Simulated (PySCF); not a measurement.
BeFH2N, SMILES [NH2][Be][F]. Heavy atoms are numbered as in [Be:1]([F:2])[NH2:3]. Hydrogens are named by the atom that carries them.

Geometry optimised at TPSSh-D3(BJ)/def2-TZVP. The values are those of a single conformer.

All values below come from PySCF with M06-2X/def2-TZVPD.

Mulliken values depend strongly on the basis, most of all with diffuse functions as here. ESP charges are fitted to the potential on shells at 1.4 to 2.0 van der Waals radii. Atomic charges (e), one atom of each kind:

```csv
atom,Mulliken,meta-Löwdin,ESP fit,IAO
Be1,0.10,1.47,1.13,1.63
F2,-0.20,-0.81,-0.55,-0.86
N3 (NH2),-0.52,-1.11,-1.57,-1.31
H on N3,0.31,0.23,0.50,0.27
```
